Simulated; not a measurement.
CH₆BNO, SMILES `BNCO`. Total charge 0; spin multiplicity 1.

```xyz
10

B     0.0158    1.5701    0.0604
N    -0.5441    0.3050    0.1566
C    -0.0265   -0.9020   -0.4298
O     0.3612   -1.8473    0.5307
H     1.0234    1.7029   -0.5744
H    -0.5180    2.4873    0.6116
H    -1.3847    0.1586    0.6969
H     0.8025   -0.6146   -1.0853
H    -0.7932   -1.4005   -1.0282
H     1.0636   -1.4595    1.0613
```

(1) Give the diagnostics of a CCSD(T)/def2-TZVPP run (frozen core, the Gaussian-basis code of the program). (Best estimate.)

Answers

(1) Computed: T1 = 0.0122, largest single amplitude 0.033, largest double 0.033, (T) share of the correlation energy 3.6 %, 9 CCSD cycles. The RHF solution is stable towards an unrestricted one. T1 lies under the customary mark of 0.02 for closed shells.
